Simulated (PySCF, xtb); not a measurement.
C7H7O, SMILES COc1cc[c]cc1, multiplicity 2. The values are those of a single conformer.

Harmonic wavenumbers (cm⁻¹) from GFN2-xTB (xtb) at its own minimum, in rising order: 93, 207, 247, 266, 342, 423, 453, 529, 563, 625, 763, 766, 821, 874, 894, 960, 1061, 1082, 1110, 1123, 1151, 1171, 1227, 1243, 1286, 1394, 1402, 1432, 1473, 1485, 1537, 1599, 2927, 2941, 3026, 3076, 3079, 3090, 3092.

Q: What does B3LYP-D3(BJ)/def2-SVP run with PySCF 2.14.0 give at its own minimum? (Estimate from the structure and the level; the computed values follow.)

A: 95, 221, 262, 289, 416, 452, 493, 563, 611, 689, 789, 796, 820, 939, 966, 989, 1048, 1092, 1101, 1159, 1172, 1203, 1285, 1302, 1364, 1408, 1464, 1466, 1482, 1497, 1619, 1641, 2994, 3064, 3141, 3176, 3177, 3198, 3212. Paired by order, the mean absolute difference is 48 cm⁻¹ and the zero-point energies are 72.7 and 75.3 kcal/mol.
